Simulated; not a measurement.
Results of a calculation; reference values are marked as such.
All-electron atom: the mendelevium ion Md6+ in [Rn] 5f9.

Code: a radial shooting solver on a logarithmic mesh with Libxc functionals. Model: Dirac Kohn-Sham, BLYP, spin-unpolarised, spherical densities, finite nucleus; open shells fill j = l - 1/2 first; Fermi nuclear charge, rms radius 5.89 fm (estimated from 0.836 A^(1/3) + 0.57 fm).

Energy parts (eV):
| part | energy |
|---|---|
| total | -974284.86 |
| kinetic | 1263205.27 |
| electron-nucleus | -2572057.05 |
| Hartree | 350076.60 |
| exchange-correlation | -15509.67 |

Orbitals (lengths in bohr, moments of r in powers of bohr):
orbital  occ.  eigenvalue (eV)      <r^2>       <r^4>      <r>
1s1/2       2        -145863.9  0.0001990   1.173e-07  0.01181
2s1/2       2        -28332.72   0.002882  0.00001510  0.04866
2p1/2       2        -27460.45   0.001934   8.323e-06  0.03877
2p3/2       4        -21301.14   0.003088  0.00001881  0.05031
3s1/2       2        -7423.579    0.01874   0.0005366   0.1274
3p1/2       2        -7013.572    0.01663   0.0004450   0.1188
3p3/2       4        -5560.182    0.02264   0.0008030   0.1394
3d3/2       4        -4914.376    0.01678   0.0004956   0.1196
3d5/2       6        -4637.347    0.01835   0.0005823   0.1255
4s1/2       2        -2053.766    0.08529     0.01041   0.2745
4p1/2       2        -1861.467    0.08392     0.01031   0.2712
4p3/2       4        -1465.012     0.1094     0.01736   0.3103
4d3/2       4        -1161.492     0.1062     0.01724   0.3037
4d5/2       6        -1091.517     0.1139     0.01975   0.3148
4f5/2       6        -691.6230     0.1024     0.01811   0.2969
4f7/2       8        -672.0584     0.1059     0.01931   0.3022
5s1/2       2        -541.6154     0.3455      0.1664   0.5558
5p1/2       2        -461.2807     0.3665      0.1902   0.5711
5p3/2       4        -356.9229     0.4764      0.3216   0.6515
5d3/2       4        -238.8147     0.5666      0.4760   0.7069
5d5/2       6        -223.2007     0.6094      0.5513   0.7332
6s1/2       2        -141.7725      1.528       3.268    1.172
6p1/2       2        -115.5862      1.796       4.590    1.269
6p3/2       4         -95.3769      2.390       8.088    1.465
5f5/2       6         -90.7696      1.030       1.845   0.9369
5f7/2       3         -88.1368      1.075       2.014   0.9570

The highest occupied level is 5f7/2 at -88.137 eV. For comparison, the ionisation energy in NIST's Atomic Spectra Database is 96 eV (theoretical). In exact Kohn-Sham theory the highest level is minus the ionisation energy, but local and semilocal functionals leave it too shallow, through self-interaction and a potential that decays too fast; potentials with the right tail come closer.

Beside tabulated values, note that spin-unpolarised runs miss the spin-polarisation part of the exchange energy of open shells.

Time and hardware: the calculation behind this took 0.2 s on one thread (processor not recorded).
